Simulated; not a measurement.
Results of a calculation; reference values are marked as such.
Ionisation ladder of fermium, from Fm to Fm21+. Each ion is in the ground configuration listed by NIST, and IE = E(next ion) - E(this ion). Level of theory: scalar-relativistic Kohn-Sham, r2SCAN, spin-polarised, spherical densities, finite nucleus; open shells are filled with parallel spins first (spin-orbit coupling, left out, can overturn this in heavy ions); meta-GGA in the generalised Kohn-Sham scheme; Fermi nuclear charge, rms radius 5.89 fm (estimated from 0.836 A^(1/3) + 0.57 fm) (a radial shooting solver on a logarithmic mesh with Libxc functionals).

| species | configuration | E (hartree) | IE, Delta-SCF (eV) | -e(HOMO) (eV) | HOMO | <r> HOMO (bohr) | IE, NIST (eV) | kind | error (eV) |
|---|---|---|---|---|---|---|---|---|---|
| Fm | [Rn] 5f12 7s2 | -34696.9124 | 6.236 | 4.088 | 7s down | 3.93 | 6.5 | semi-emp. | -0.264 |
| Fm+ | [Rn] 5f12 7s1 | -34696.6832 | 12.532 | 10.033 | 7s up | 3.50 | 12.4 | semi-emp. | +0.132 |
| Fm2+ | [Rn] 5f12 | -34696.2227 | 26.056 | 18.785 | 5f down | 1.11 | 23.2 | semi-emp. | +2.856 |
| Fm3+ | [Rn] 5f11 | -34695.2651 | 41.519 | 33.502 | 5f down | 1.07 | 39.3 | semi-emp. | +2.219 |
| Fm4+ | [Rn] 5f10 | -34693.7393 | 58.267 | 49.650 | 5f down | 1.03 | 55 | theory | +3.267 |
| Fm5+ | [Rn] 5f9 | -34691.5980 | 76.098 | 66.967 | 5f down | 0.999 | 74 | theory | +2.098 |
| Fm6+ | [Rn] 5f8 | -34688.8015 | 94.875 | 85.293 | 5f down | 0.973 | 93 | theory | +1.875 |
| Fm7+ | [Rn] 5f7 | -34685.3149 | 122.11 | 111.76 | 5f up | 0.934 | 120 | theory | +2.1 |
| Fm8+ | [Rn] 5f6 | -34680.8275 | 143.24 | 132.51 | 5f up | 0.914 | 136 | theory | +7.2 |
| Fm9+ | [Rn] 5f5 | -34675.5635 | 165.12 | 151.08 | 6p down | 1.34 | 162 | theory | +3.1 |
| Fm10+ | [Rn] 5f4 | -34669.4953 | 155.44 | 170.01 | 6p down | 1.31 | 185 | theory | -29.6 |
| Fm11+ | [Hg] 5f7 6p2 | -34663.7830 | 196.31 | 184.22 | 6p up | 1.30 | 209 | theory | -12.7 |
| Fm12+ | [Hg] 5f6 6p2 | -34656.5688 | 219.65 | 203.33 | 6p up | 1.28 | 237 | theory | -17.3 |
| Fm13+ | [Hg] 5f5 6p2 | -34648.4968 | 231.12 | 222.94 | 6p up | 1.26 | 257 | theory | -25.9 |
| Fm14+ | [Hg] 5f5 6p1 | -34640.0034 | 247.78 | 239.64 | 6p up | 1.24 | 276 | theory | -28.2 |
| Fm15+ | [Hg] 5f5 | -34630.8977 | 284.34 | 271.81 | 5f up | 0.848 | 300 | theory | -15.7 |
| Fm16+ | [Hg] 5f4 | -34620.4485 | 309.84 | 297.04 | 5f up | 0.833 | 326 | theory | -16.2 |
| Fm17+ | [Hg] 5f3 | -34609.0621 | 335.89 | 322.83 | 5f up | 0.820 | 351 | theory | -15.1 |
| Fm18+ | [Hg] 5f2 | -34596.7182 | 362.46 | 349.16 | 5f up | 0.807 | 377 | theory | -14.5 |
| Fm19+ | [Hg] 5f1 | -34583.3980 | 389.49 | 375.98 | 5f up | 0.795 | 402 | theory | -12.5 |
| Fm20+ | [Hg] | -34569.0844 | 433.98 | 424.71 | 6s | 1.02 | 430 | theory | +4.0 |
| Fm21+ | [Xe] 4f14 5d10 6s1 | -34553.1358 | 457.20 | 447.84 | 6s up | 1.01 | 453 | theory | +4.2 |

Reference values: NIST Atomic Spectra Database (exp. = measured, semi-emp. = semi-empirical, theory = theoretical value adopted there). The ionisation energy per charge of the ion left behind rises most, in proportion, at Fm2+ ([Rn] 5f12), from 6.266 to 8.685 eV. Against the entries that are not theoretical the mean signed error is +3.7 % and the largest +12.3 %. Open shells are spherical and high-spin; term and fine-structure splittings are not resolved. Spin-orbit splitting is averaged out at the scalar-relativistic level. Where the value falls from one ion to the next, the NIST configurations are not the lowest of this model.

Run times: 23 timed runs behind this took 0.27 to 0.51 s of wall time each (median 0.3 s), on one thread (processor not recorded).
